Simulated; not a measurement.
A set of 12 reactions (group exchange), with CCSD(T)/CBS values in kJ/mol:

| reaction | ΔE |
| --- | --- |
| `O[SiH](O)[O][AlH2]` + `CC=O` → `O[SiH2][O][AlH2]` + `O=CCO` | 205.8 |
| `BN1C[SiH2]1` + `CCO` → `BCO` + `CN1C[SiH2]1` | 180.9 |
| `NBS` + `C[SiH3]` → `[SiH3]CBS` + NH₃ | 93.7 |
| `[CH3][Ga]([Cl])[I]` + H–F → `[CH3][GaH][Cl]` + `FI` | 301.6 |
| `FCC[SiH3]` + BH₃ → `BCC[SiH3]` + H–F | -87.1 |
| `O=CN[SiH2]O` + `C=C[SiH3]` → `C=C([SiH3])[SiH2]O` + `NC=O` | 67.5 |
| `[BH2][AlH][BH]O` + `[CH3][GaH2]` → `B[CH2][GaH2]` + `O[BH][AlH2]` | -65.4 |
| `[NH2][Nb](=[O])([OH])[OH]` + `COc1ccc(C(=O)Cl)cc1` → `[NH2][Nb](=[O])([OH])[Cl]` + `COc1ccc(C(=O)O)cc1` | -90.1 |
| `[NH2][GaH2]` + `[CH3][AlH2]` → `[AlH2][CH2][GaH2]` + NH₃ | 38.4 |
| `[F][InH2]` + `NCB[TeH]` → `[InH2][BH][TeH]` + `NCF` | 110.6 |
| `[F][Sn][Cl]` + `C=C1C=C1OC` → `C[O][Sn][F]` + `C=C1C=C1Cl` | 75.3 |
| `C#C[SiH](O)F` + `O[SiH3]` → `O[SiH2][SiH](O)F` + `C#C` | 61.6 |

Computed with an electronic-structure code on PBE0-D4/def2-TZVP structures; ΔE is electronic, products minus reactants. CCSD(T)/CBS is the MP2 limit (def2-TZVPP, def2-QZVPP) plus CCSD(T) − MP2 in def2-TZVPP, frozen cores. This one scheme is used for every species. Functionals use def2-TZVPP. B3LYP here is the variant with VWN-RPA as its local correlation; programs differ in this. Elements past krypton have def2 core potentials. For Ga, I, In, Nb, Sn, Te outer-core shells are correlated without core-valence functions, which leaves a few kJ/mol of doubt a bond. Scalar relativity is left out up to krypton. One conformer a species, not always the lowest. Close contacts that the SMILES don't draw, and that count in the energies: O···B 1.68 Å in `BCO`.

(1) Give the mean, mean absolute and largest difference (level minus CCSD(T)/CBS, kJ/mol) for: PBE-D4, r2SCAN-D4, PBE0-D4, B3LYP-D4, ωB97M-V, PBE, r2SCAN, PBE0, SCS-MP2/def2-TZVPP, CCSD/def2-TZVPP, CCSD(T)/def2-TZVPP, SCS-MP2/def2-QZVPP, HF/CBS(def2), MP2/CBS(def2). (Estimate.)

The largest T1 diagnostic in the set is 0.022, for `[NH2][Nb](=[O])([OH])[OH]` (customary mark 0.02).

CCSD(T)/CBS is a level of theory with its own doubt, and the functionals carry their triple-zeta basis error, so these figures describe this set and don't rank the functionals.

## Answers

(1) The program gave:
| level | mean | mean absolute | largest |
| --- | --- | --- | --- |
| PBE-D4 | -5.8 | 9.4 | -21.7 |
| r2SCAN-D4 | 0.0 | 4.6 | 8.8 |
| PBE0-D4 | -2.8 | 6.1 | 13.1 |
| B3LYP-D4 | 0.5 | 6.7 | -19.9 |
| ωB97M-V | -0.4 | 5.0 | -15.8 |
| PBE | -5.0 | 10.5 | -26.8 |
| r2SCAN | 0.2 | 4.9 | -9.8 |
| PBE0 | -2.0 | 7.0 | 13.3 |
| SCS-MP2/def2-TZVPP | 2.0 | 4.1 | 11.7 |
| CCSD/def2-TZVPP | 1.6 | 4.3 | 9.5 |
| CCSD(T)/def2-TZVPP | -0.2 | 2.8 | -9.6 |
| SCS-MP2/def2-QZVPP | 2.1 | 3.6 | 10.4 |
| HF/CBS(def2) | 11.2 | 16.0 | 39.8 |
| MP2/CBS(def2) | 1.5 | 6.3 | 24.2 |

Wall times of runs on species here (2 to 19 atoms): PBE-D4/def2-TZVPP single point (46 runs), 0.2 to 8.1 s each on 2 to 4 threads, plus one NVIDIA H100 GPU for 2 of the runs; B3LYP-D4/def2-TZVPP single point (46 runs), 0.25 to 15 s each on 2 to 4 threads, plus one NVIDIA H100 GPU for 2 of the runs; B97M-V/def2-TZVPP single point (40 runs), 0.45 to 24 s each on 2 to 4 threads, plus one NVIDIA H100 GPU for 2 of the runs; CCSD(T)/def2-QZVPP single point (9 runs), 0.75 s to 6.2 min each on 2 to 4 threads, plus one NVIDIA H100 GPU for one of the runs; PBE0-D4/def2-TZVP relaxation (46 runs), 0.76 s to 3.2 min each on 2 to 4 threads, plus one NVIDIA H100 GPU for 2 of the runs; PBE0-D4/def2-TZVP vibrational analysis (37 runs), 1.2 s to 4.1 min each on 2 to 4 threads. They ran on various AMD EPYC, Arm Neoverse and Intel Xeon processors (where recorded). Some hosts and some GPUs were shared, and the program was a development build.
